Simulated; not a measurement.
Calculated with an electronic-structure code (gas phase, PBE0-D4/def2-TZVP geometries, no zero-point term in ΔE). CBS: MP2 limit from def2 TZ/QZ plus the TZ coupled-cluster correction, frozen cores. This one scheme is used for every species. Functionals use def2-TZVPP. HSE06 is defined as in plane-wave codes. For Ge outer-core shells are correlated without core-valence functions, which leaves a few kJ/mol of doubt a bond. Scalar relativity is left out up to krypton. Each species was taken in one conformer, which may not be the lowest.

`[AlH2][NH][AlH2]` + `O=[CH][GeH3]` → `O=[CH][GeH2][AlH2]` + `[NH2][AlH2]`  (formal exchange of groups at the Al–N bond)

`[AlH2][NH][AlH2]`:

```xyz
8

Al   -0.499    0.775    1.335
N    -0.358   -0.484    0.078
Al    0.680   -0.530   -1.375
H     0.409    2.063    1.191
H    -1.515    0.555    2.531
H    -0.955   -1.293    0.207
H     0.604   -1.791   -2.333
H     1.634    0.705   -1.636
```

`O=[CH][GeH3]`:

Cartesian coordinates in Å:
```
O 0.268 0.293 -2.066
C -0.251 -0.258 -1.136
Ge 0.179 0.185 0.773
H -1.010 -1.056 -1.315
H 0.691 -1.090 1.465
H 1.236 1.292 0.805
H -1.115 0.634 1.472
```

`O=[CH][GeH2][AlH2]`:

```xyz
9

O    -2.244    0.698   -1.164
C    -1.682   -0.220   -0.637
Ge    0.317   -0.448   -0.662
Al    1.303    0.711    1.299
H    -2.268   -0.987   -0.076
H     0.809    0.067   -2.025
H     0.567   -1.971   -0.594
H     0.750    0.357    2.743
H     2.447    1.792    1.118
```

`[NH2][AlH2]`:

```xyz
6

N     0.073   -0.881   -0.314
Al   -0.065    0.778    0.277
H    -0.411   -1.673    0.076
H     0.647   -1.170   -1.090
H    -1.018    1.047    1.513
H     0.773    1.900   -0.463
```

```
         level  ΔE (kcal/mol)
   LDA (SPW92)           12.8
       ωB97X-V           16.1
         HSE06           12.9
MP2/def2-QZVPP           17.4
```

Problem. What does CCSD(T)/CBS give? (An estimate is asked.)

Solution. The calculation gave: +15.7 kcal/mol. The listed levels differ from it by -2.9, 0.4, -2.8, 1.7 kcal/mol.

Largest T1 diagnostic among the species: 0.015.

At CCSD(T), def2-SVP lies +2.7 kcal/mol from the extrapolated value and def2-TZVPP +0.8 kcal/mol. From PBE to PBE0 (25 % exact exchange), in def2-TZVPP and without D4, ΔE moves by +1.2 kcal/mol.

CCSD(T)/CBS has its own doubt, a few kJ/mol and more with outer-core shells, so smaller differences from it don't rank the levels.

Wall times of runs on species here (6 to 9 atoms): CCSD(T)/def2-SVP single point (4 runs), 0.87 to 5.5 s each on 2 to 4 threads; PBE0-D4/def2-TZVPP single point (4 runs), 1.5 to 2.8 s each on 2 to 4 threads; MP2/def2-QZVPP single point (3 runs), 10 to 20 s each on 2 to 4 threads; CCSD(T)/def2-TZVPP single point (4 runs), 8 s to 1.8 min each on 2 to 4 threads; PBE0-D4/def2-TZVP vibrational analysis (4 runs), 46 s to 1.9 min each on 2 to 4 threads; CCSD(T)/def2-QZVPP single point, 77 s on 2 threads. They ran on various Arm Neoverse and Intel Xeon processors (where recorded). Some hosts were shared with other jobs. The program was a development build.
